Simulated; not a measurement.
Born–Oppenheimer molecular dynamics of C2H4Al2 (8 atoms, charge 0, multiplicity 1). It starts from a relaxed structure.

Theory: RKS B3LYP/STO-3G.

```
ensemble             : NVT, Langevin thermostat
time step            : 0.5 fs
steps asked          : 250
set temperature      : 300 K
friction             : 0.01 /fs
temperature schedule : 62 steps to 300 K, then 188 steps to 600 K
seed                 : 808751
```

First frame:

```xyz
8
Properties=species:S:1:pos:R:3
Al -0.944 1.482 -0.308
C 0.006 -0.116 0.017
C 1.335 -0.485 0.206
Al 0.261 -1.898 0.297
H -1.261 1.906 -1.716
H -1.509 2.275 0.839
H 2.227 0.169 0.203
H -0.115 -3.332 0.463
```

Problem. What does the run give?

Solution. All steps were run.

| Quantity | Value |
| --- | --- |
| steps done | 250 |
| time covered | 125 fs |
| mean temperature over the second half | 349 K |
| spread of the potential energy over the second half | 8.5 meV per atom |
| mean potential energy of the second half above the start | 26.4 meV per atom |

The schedule's set-point averaged 500 K over the second half and the system 349 K, so it lags behind the ramp. A run of 0.12 ps of so small a system gives no equilibrium averages. Limits of this set-up: minimal basis.

Problem. What happens to the structure?

Solution. The same pairs are bonded in the first frame and the last. Pairs count as bonded within 1.25 times the sum of covalent radii (0.12 Å more for H–H). Another seed would give other details.

Problem. How do temperature and energy run in time?

Solution. 
```
time (fs)  T (K)  potential energy less start (eV)
        0    262                             0.000
        6    149                             0.094
       12    134                             0.136
       18    195                             0.098
       24    119                             0.176
       30    174                             0.172
       36    151                             0.170
       42    171                             0.189
       48    231                             0.130
       54    242                             0.140
       60    217                             0.168
       66    323                             0.155
       72    362                             0.141
       78    341                             0.178
       84    383                             0.112
       90    362                             0.135
       96    432                             0.117
      102    331                             0.255
      108    301                             0.339
      114    318                             0.315
      120    325                             0.361
```

Run time: 4.4 min on 1 thread of Arm Neoverse V1 (shared host), peak memory 0.079 GiB.
